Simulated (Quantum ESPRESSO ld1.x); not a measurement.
Po66+, configuration [Ar]. Calculated with ld1.x of Quantum ESPRESSO 7.5: Dirac Kohn-Sham, BLYP, spin-unpolarised, spherical densities, point nucleus.

Unscreened Slater integrals over Kohn-Sham orbitals (eV). Large and small components are both included.

F0(3p3/2,3p3/2): 151.53
F2(3p3/2,3p3/2): 75.025
F0(3p3/2,3p1/2): 158.04
G2(3p3/2,3p1/2): 74.668
F0(3p3/2,3s1/2): 152.96
G1(3p3/2,3s1/2): 98.463
F0(3p3/2,2p3/2): 200.60
F2(3p3/2,2p3/2): 53.166
G0(3p3/2,2p3/2): 21.483
G2(3p3/2,2p3/2): 23.565
F0(3p3/2,2p1/2): 206.87
G2(3p3/2,2p1/2): 22.840
F0(3p1/2,3p1/2): 165.94
F0(3p1/2,3s1/2): 159.71
G1(3p1/2,3s1/2): 97.970
F0(3p1/2,2p3/2): 216.13
G2(3p1/2,2p3/2): 23.752
F0(3p1/2,2p1/2): 223.94
G0(3p1/2,2p1/2): 26.439
F0(3s1/2,3s1/2): 154.81
F0(3s1/2,2p3/2): 201.72
G1(3s1/2,2p3/2): 20.831
F0(3s1/2,2p1/2): 207.66
G1(3s1/2,2p1/2): 21.356
F0(2p3/2,2p3/2): 403.59
F2(2p3/2,2p3/2): 191.95
F0(2p3/2,2p1/2): 433.98
G2(2p3/2,2p1/2): 184.67
F0(2p1/2,2p1/2): 475.15

Cost: the run behind this needed 1 s of wall time on one thread (processor not recorded).
